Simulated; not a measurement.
# Nudged elastic band run: ClGeH$_{5}$S

input.yaml

```yaml
crystal:
  periodic: [false, false, false]
  atoms:
    - { symbol: Ge, position_ang: [-0.20413, 0.488078, -0.268991] }
    - { symbol: H, position_ang: [-0.250253, 0.578592, 1.25144] }
    - { symbol: H, position_ang: [1.205525, 0.249843, -0.795122] }
    - { symbol: H, position_ang: [-0.842458, 1.714591, -0.916816] }
    - { symbol: Cl, position_ang: [-1.419292, -1.225588, -0.857794] }
    - { symbol: S, position_ang: [1.466824, -2.858287, 1.58413] }
    - { symbol: H, position_ang: [0.483781, -3.096704, 0.713966] }
    - { symbol: H, position_ang: [0.646803, -2.781824, 2.635087] }
basis:
  gaussian: { orbitals: def2-SVP }
hamiltonian:
  xc: hf
neb:
  order_check: false
  images: 5
  f_tol: 0.05
  max_iterations: 60
  final_atoms:
    - { symbol: Ge, position_ang: [-0.0378151, -0.51237911, -0.81992686] }
    - { symbol: H, position_ang: [0.89404636, -0.14047649, 3.94675888] }
    - { symbol: H, position_ang: [1.16775116, 0.4012529, -0.98032411] }
    - { symbol: H, position_ang: [-1.22741285, 0.14718035, -0.13554939] }
    - { symbol: Cl, position_ang: [-0.7125741, -1.07644198, -2.80284096] }
    - { symbol: S, position_ang: [0.65532774, -2.29219632, 0.31149102] }
    - { symbol: H, position_ang: [-0.54958535, -2.84933759, 0.46153179] }
    - { symbol: H, position_ang: [0.89706215, -0.60890076, 3.36475963] }
  initial_path:
    images:
      - { positions_ang: [[-0.20413, 0.488078, -0.268991], [-0.250253, 0.578592, 1.25144], [1.205525, 0.249843, -0.795122], [-0.842458, 1.714591, -0.916816], [-1.419292, -1.225588, -0.857794], [1.466824, -2.858287, 1.58413], [0.483781, -3.096704, 0.713966], [0.646803, -2.781824, 2.635087]] }
      - { positions_ang: [[-0.14046999, 0.32661409, -0.17522346], [-0.17282476, 0.37768765, 1.47166067], [1.28686909, 0.17829155, -0.69667282], [-0.81580944, 1.56431904, -0.77367797], [-1.28852131, -1.4216214, -0.82394341], [1.30126259, -2.64489052, 1.31824462], [0.3585568, -3.15152351, 0.61833815], [0.55773702, -2.16017591, 2.40717422]] }
      - { positions_ang: [[-0.07680998, 0.16515018, -0.08145592], [-0.09539653, 0.1767833, 1.69188135], [1.36821317, 0.1067401, -0.59822364], [-0.78916088, 1.41404708, -0.63053995], [-1.15775061, -1.61765479, -0.79009283], [1.13570118, -2.43149404, 1.05235924], [0.2333326, -3.20634302, 0.52271029], [0.46867105, -1.53852782, 2.17926145]] }
      - { positions_ang: [[-0.01314997, 0.00368626, 0.01231162], [-0.01796829, -0.02412105, 1.91210202], [1.44955726, 0.03518865, -0.49977445], [-0.76251232, 1.26377512, -0.48740192], [-1.02697992, -1.81368819, -0.75624224], [0.97013977, -2.21809756, 0.78647386], [0.1081084, -3.26116253, 0.42708244], [0.37960507, -0.91687972, 1.95134867]] }
      - { positions_ang: [[-0.02137168, -0.16833553, -0.2651012], [0.28603659, -0.06290619, 2.59032097], [1.35562189, 0.15721007, -0.65995767], [-0.91747916, 0.89157686, -0.37011774], [-0.92217798, -1.56793945, -1.43844181], [0.86520243, -2.24279714, 0.62814625], [-0.11112285, -3.12388755, 0.43856556], [0.55209076, -0.81422007, 2.42248566]] }
      - { positions_ang: [[-0.02959339, -0.34035732, -0.54251403], [0.59004148, -0.10169134, 3.26853993], [1.26168653, 0.27923149, -0.82014089], [-1.07244601, 0.51937861, -0.25283357], [-0.81737604, -1.32219071, -2.12064139], [0.76026508, -2.26749673, 0.46981863], [-0.3303541, -2.98661257, 0.45004867], [0.72457646, -0.71156042, 2.89362265]] }
      - { positions_ang: [[-0.0378151, -0.51237911, -0.81992686], [0.89404636, -0.14047649, 3.94675888], [1.16775116, 0.4012529, -0.98032411], [-1.22741285, 0.14718035, -0.13554939], [-0.7125741, -1.07644198, -2.80284096], [0.65532774, -2.29219632, 0.31149102], [-0.54958535, -2.84933759, 0.46153179], [0.89706215, -0.60890076, 3.36475963]] }
```

Command:

```bash
$ dft run input.yaml --threads 1 --pin off --max-ram 2048MiB --backend cpu --events-out ev --progress --plain --runs-dir out
```

Output, in part (warnings, iteration lines, the closing report on the highest movable image, with atoms numbered from 0):

```
NEB end point (image 0): max|allowed force component| = 1.623e-2 eV/Å (the criterion of neb.relax_end_points is 1.000e-2)
NEB end point (image 6): max|allowed force component| = 2.208e-3 eV/Å (the criterion of neb.relax_end_points is 1.000e-2)
NEB iter   1: max|band force component| = 4.431e0 eV/Å  barrier→ = 6.1885 eV  barrier← = 6.1443 eV  Δτ_max = 0.2000 Å  (218 SCF iters)
NEB iter   2: max|band force component| = 2.905e0 eV/Å  barrier→ = 5.3232 eV  barrier← = 5.2790 eV  Δτ_max = 0.2000 Å  (162 SCF iters)
NEB iter   3: max|band force component| = 1.419e0 eV/Å  barrier→ = 4.0330 eV  barrier← = 3.9888 eV  Δτ_max = 0.2000 Å  (151 SCF iters)
NEB iter   4: max|band force component| = 1.044e0 eV/Å  barrier→ = 3.0705 eV  barrier← = 3.0263 eV  Δτ_max = 0.2000 Å  (143 SCF iters)
NEB iter   5: max|band force component| = 2.721e0 eV/Å  barrier→ = 2.2160 eV  barrier← = 2.1718 eV  Δτ_max = 0.1005 Å  (142 SCF iters)
NEB iter   6: max|band force component| = 1.224e0 eV/Å  barrier→ = 1.8216 eV  barrier← = 1.7774 eV  Δτ_max = 0.2000 Å  (142 SCF iters)
NEB iter   7: max|band force component| = 7.640e-1 eV/Å  barrier→ = 1.7252 eV  barrier← = 1.6810 eV  Δτ_max = 0.2000 Å  (135 SCF iters)
NEB iter   8: max|band force component| = 5.500e-1 eV/Å  barrier→ = 1.7703 eV  barrier← = 1.7261 eV  Δτ_max = 0.2000 Å  (136 SCF iters)
NEB iter   9: max|band force component| = 8.149e-1 eV/Å  barrier→ = 1.6614 eV  barrier← = 1.6172 eV  Δτ_max = 0.1008 Å  (144 SCF iters)
NEB iter  10: max|band force component| = 1.600e0 eV/Å  barrier→ = 1.6132 eV  barrier← = 1.5690 eV  CI = image 2  Δτ_max = 0.0990 Å  (148 SCF iters)
NEB iter  11: max|band force component| = 1.711e0 eV/Å  barrier→ = 1.8033 eV  barrier← = 1.7590 eV  CI = image 2  Δτ_max = 0.2000 Å  (143 SCF iters)
NEB iter  12: max|band force component| = 1.112e1 eV/Å  barrier→ = 2.8147 eV  barrier← = 2.7705 eV  CI = image 3  Δτ_max = 0.1022 Å  (139 SCF iters)
NEB iter  13: max|band force component| = 1.119e1 eV/Å  barrier→ = 2.5837 eV  barrier← = 2.5395 eV  CI = image 3  Δτ_max = 0.1987 Å  (148 SCF iters)
NEB iter  14: max|band force component| = 7.476e0 eV/Å  barrier→ = 1.9599 eV  barrier← = 1.9157 eV  CI = image 2  Δτ_max = 0.1892 Å  (139 SCF iters)
NEB iter  15: max|band force component| = 2.557e0 eV/Å  barrier→ = 1.7131 eV  barrier← = 1.6689 eV  CI = image 2  Δτ_max = 0.2000 Å  (140 SCF iters)
NEB iter  16: max|band force component| = 2.087e0 eV/Å  barrier→ = 1.8730 eV  barrier← = 1.8288 eV  CI = image 2  Δτ_max = 0.2000 Å  (135 SCF iters)
NEB iter  17: max|band force component| = 3.203e0 eV/Å  barrier→ = 2.9184 eV  barrier← = 2.8742 eV  CI = image 2  Δτ_max = 0.2000 Å  (140 SCF iters)
NEB iter  18: max|band force component| = 4.976e0 eV/Å  barrier→ = 4.1070 eV  barrier← = 4.0628 eV  CI = image 2  Δτ_max = 0.0992 Å  (139 SCF iters)
NEB iter  19: max|band force component| = 4.814e0 eV/Å  barrier→ = 4.0973 eV  barrier← = 4.0531 eV  CI = image 2  Δτ_max = 0.1667 Å  (141 SCF iters)
NEB iter  20: max|band force component| = 8.529e-1 eV/Å  barrier→ = 3.4438 eV  barrier← = 3.3996 eV  CI = image 2  Δτ_max = 0.1548 Å  (138 SCF iters)
NEB iter  21: max|band force component| = 5.700e-1 eV/Å  barrier→ = 3.4361 eV  barrier← = 3.3919 eV  CI = image 2  Δτ_max = 0.1109 Å  (140 SCF iters)
NEB iter  22: max|band force component| = 5.721e-1 eV/Å  barrier→ = 3.3622 eV  barrier← = 3.3180 eV  CI = image 2  Δτ_max = 0.0550 Å  (144 SCF iters)
NEB iter  23: max|band force component| = 5.104e-1 eV/Å  barrier→ = 3.3518 eV  barrier← = 3.3075 eV  CI = image 2  Δτ_max = 0.0551 Å  (145 SCF iters)
NEB iter  24: max|band force component| = 3.452e-1 eV/Å  barrier→ = 3.3396 eV  barrier← = 3.2954 eV  CI = image 2  Δτ_max = 0.0551 Å  (138 SCF iters)
NEB iter  25: max|band force component| = 1.705e-1 eV/Å  barrier→ = 3.3294 eV  barrier← = 3.2852 eV  CI = image 2  Δτ_max = 0.0551 Å  (135 SCF iters)
NEB iter  26: max|band force component| = 1.227e-1 eV/Å  barrier→ = 3.3265 eV  barrier← = 3.2823 eV  CI = image 2  Δτ_max = 0.0551 Å  (137 SCF iters)
NEB iter  27: max|band force component| = 1.009e-1 eV/Å  barrier→ = 3.3232 eV  barrier← = 3.2790 eV  CI = image 2  Δτ_max = 0.0551 Å  (136 SCF iters)
NEB iter  28: max|band force component| = 1.206e-1 eV/Å  barrier→ = 3.3180 eV  barrier← = 3.2738 eV  CI = image 2  Δτ_max = 0.0275 Å  (136 SCF iters)
NEB iter  29: max|band force component| = 1.136e-1 eV/Å  barrier→ = 3.3152 eV  barrier← = 3.2710 eV  CI = image 2  Δτ_max = 0.0275 Å  (147 SCF iters)
NEB iter  30: max|band force component| = 8.654e-2 eV/Å  barrier→ = 3.3122 eV  barrier← = 3.2680 eV  CI = image 2  Δτ_max = 0.0275 Å  (145 SCF iters)
NEB iter  31: max|band force component| = 1.234e-1 eV/Å  barrier→ = 3.3075 eV  barrier← = 3.2632 eV  CI = image 2  Δτ_max = 0.0276 Å  (147 SCF iters)
NEB iter  32: max|band force component| = 9.151e-2 eV/Å  barrier→ = 3.3047 eV  barrier← = 3.2605 eV  CI = image 2  Δτ_max = 0.0551 Å  (145 SCF iters)
NEB iter  33: max|band force component| = 9.745e-2 eV/Å  barrier→ = 3.2995 eV  barrier← = 3.2553 eV  CI = image 2  Δτ_max = 0.0552 Å  (143 SCF iters)
NEB iter  34: max|band force component| = 1.037e-1 eV/Å  barrier→ = 3.2920 eV  barrier← = 3.2478 eV  CI = image 2  Δτ_max = 0.0838 Å  (143 SCF iters)
NEB iter  35: max|band force component| = 9.554e-2 eV/Å  barrier→ = 3.2892 eV  barrier← = 3.2450 eV  CI = image 2  Δτ_max = 0.0326 Å  (143 SCF iters)
NEB iter  36: max|band force component| = 9.424e-2 eV/Å  barrier→ = 3.2879 eV  barrier← = 3.2437 eV  CI = image 2  Δτ_max = 0.0379 Å  (134 SCF iters)
NEB iter  37: max|band force component| = 9.364e-2 eV/Å  barrier→ = 3.2861 eV  barrier← = 3.2419 eV  CI = image 2  Δτ_max = 0.0385 Å  (132 SCF iters)
NEB iter  38: max|band force component| = 9.730e-2 eV/Å  barrier→ = 3.2833 eV  barrier← = 3.2391 eV  CI = image 2  Δτ_max = 0.0427 Å  (144 SCF iters)
NEB iter  39: max|band force component| = 1.078e-1 eV/Å  barrier→ = 3.2791 eV  barrier← = 3.2348 eV  CI = image 2  Δτ_max = 0.0375 Å  (143 SCF iters)
NEB iter  40: max|band force component| = 1.240e-1 eV/Å  barrier→ = 3.2738 eV  barrier← = 3.2296 eV  CI = image 2  Δτ_max = 0.0494 Å  (145 SCF iters)
NEB iter  41: max|band force component| = 1.418e-1 eV/Å  barrier→ = 3.2670 eV  barrier← = 3.2228 eV  CI = image 2  Δτ_max = 0.0549 Å  (144 SCF iters)
NEB iter  42: max|band force component| = 1.669e-1 eV/Å  barrier→ = 3.2593 eV  barrier← = 3.2151 eV  CI = image 2  Δτ_max = 0.0418 Å  (146 SCF iters)
NEB iter  43: max|band force component| = 1.654e-1 eV/Å  barrier→ = 3.2536 eV  barrier← = 3.2094 eV  CI = image 2  Δτ_max = 0.0374 Å  (157 SCF iters)
NEB iter  44: max|band force component| = 1.811e-1 eV/Å  barrier→ = 3.2483 eV  barrier← = 3.2041 eV  CI = image 2  Δτ_max = 0.0429 Å  (156 SCF iters)
NEB iter  45: max|band force component| = 1.791e-1 eV/Å  barrier→ = 3.2423 eV  barrier← = 3.1981 eV  CI = image 2  Δτ_max = 0.0554 Å  (162 SCF iters)
NEB iter  46: max|band force component| = 1.712e-1 eV/Å  barrier→ = 3.2349 eV  barrier← = 3.1907 eV  CI = image 2  Δτ_max = 0.0721 Å  (159 SCF iters)
NEB iter  47: max|band force component| = 1.445e-1 eV/Å  barrier→ = 3.2265 eV  barrier← = 3.1823 eV  CI = image 2  Δτ_max = 0.1090 Å  (159 SCF iters)
NEB iter  48: max|band force component| = 8.624e-2 eV/Å  barrier→ = 3.2198 eV  barrier← = 3.1756 eV  CI = image 2  Δτ_max = 0.1074 Å  (152 SCF iters)
NEB iter  49: max|band force component| = 2.018e-1 eV/Å  barrier→ = 3.2262 eV  barrier← = 3.1820 eV  CI = image 2  Δτ_max = 0.0543 Å  (153 SCF iters)
NEB iter  50: max|band force component| = 7.193e-2 eV/Å  barrier→ = 3.2214 eV  barrier← = 3.1772 eV  CI = image 2  Δτ_max = 0.0543 Å  (152 SCF iters)
NEB iter  51: max|band force component| = 8.100e-2 eV/Å  barrier→ = 3.2184 eV  barrier← = 3.1742 eV  CI = image 2  Δτ_max = 0.0271 Å  (154 SCF iters)
NEB iter  52: max|band force component| = 3.579e-2 eV/Å  barrier→ = 3.2182 eV  barrier← = 3.1740 eV  CI = image 2  Δτ_max = 0.0000 Å  (307 SCF iters)
Total energy: -79856.98919365 eV, -2934.6902238554 hartree
Atom 0 at     0.047192    -0.262082    -0.085600 Å, force     0.007189    -0.007306     0.021178 eV/Å
Atom 1 at     0.670721     0.078255     1.577591 Å, force    -0.011036     0.011756     0.002544 eV/Å
Atom 2 at     1.230284     0.489177    -0.667422 Å, force    -0.004819    -0.003829    -0.002367 eV/Å
Atom 3 at    -1.295406     0.297083     0.355740 Å, force     0.013195    -0.000194    -0.000562 eV/Å
Atom 4 at    -0.666258    -1.298089    -1.946704 Å, force    -0.005262    -0.002152    -0.011237 eV/Å
Atom 5 at     0.747956    -2.422208     0.991615 Å, force    -0.001188     0.010179    -0.000769 eV/Å
Atom 6 at    -0.478270    -2.742512     1.418936 Å, force     0.000304    -0.000644    -0.001530 eV/Å
Atom 7 at     0.830582    -1.070924     1.701744 Å, force     0.001617    -0.007810    -0.007259 eV/Å
Dipole moment:     0.028374     0.066426     0.598834 e Å
```

The run converged. Neighbouring images differ by up to 3.1 eV, so the band resolves the path poorly. A vibrational analysis at the climbing image gives one clearly imaginary mode, 1849i cm⁻¹: a first-order saddle point. The orbitals stay closed-shell, which can raise the energy where a bond breaks towards radicals; this wasn't checked here.

Final band (atoms are numbered from 1 in the order of the input):

| image | path coordinate (Å) | energy (kcal/mol) | Ge1–H2 (Å) | S6–H8 (Å) | Ge1–S6 (Å) |
| --- | --- | --- | --- | --- | --- |
| 0 | 0.00 | 0.0 | 1.52 | 1.34 | 4.17 |
| 1 | 2.26 | 3.0 | 1.52 | 1.33 | 4.15 |
| 2 | 4.53 | 74.2 | 1.81 | 1.53 | 2.51 |
| 3 | 5.55 | 11.9 | 2.55 | 2.39 | 2.26 |
| 4 | 6.57 | 2.0 | 3.36 | 3.08 | 2.22 |
| 5 | 7.59 | 1.1 | 4.16 | 3.55 | 2.22 |
| 6 | 8.62 | 1.0 | 4.87 | 3.49 | 2.22 |

The run took 5.8 min on 1 thread of Intel(R) Xeon(R) 6975P-C (Granite Rapids), on a shared host, peak memory 0.23 GiB.
